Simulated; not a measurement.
C2H8ClNSi can be A, `CC(Cl)[SiH2]N`, or B, `C[Si](C)(N)Cl`.

Gas-phase electronic energies from the program, PBE0-D4/def2-TZVP geometries. CCSD(T)/CBS adds triple-zeta CCSD(T) − MP2 to the extrapolated MP2 energy (def2 sets, frozen cores). DFT in def2-TZVPP. B3LYP here is the variant with VWN-RPA as its local correlation; programs differ in this. Each species was taken in one conformer, which may not be the lowest.

Which is lower in electronic energy at CCSD(T)/CBS, and by how much? (An estimate is asked.)

The program gave: B, by 56.3 kcal/mol.

Give E(B) − E(A) in kcal/mol with PBE-D4, CCSD/def2-TZVPP, HF/def2-TZVPP, CCSD(T)/def2-TZVPP, B3LYP, B2PLYP, B3LYP-D4. (Best estimate.)

The calculation gave: PBE-D4 -55.2, CCSD/def2-TZVPP -56.1, HF/def2-TZVPP -56.6, CCSD(T)/def2-TZVPP -55.7, B3LYP -55.9, B2PLYP -56.4, B3LYP-D4 -55.9. None reverses the order clearly.

Largest T1 diagnostic: 0.010.

From PBE to PBE0 (25 % exact exchange), in def2-TZVPP and without D4, E(B) − E(A) moves by −1.4 kcal/mol.

Wall times of runs on species here (13 atoms): PBE-D4/def2-TZVPP single point (2 runs), 2.8 to 3.6 s each; CCSD(T)/def2-TZVPP single point (2 runs), 3.6 to 5.5 min each. They ran on 4 threads of Arm Neoverse V1 or Arm Neoverse V2. The hosts were shared, and the program was a development build.
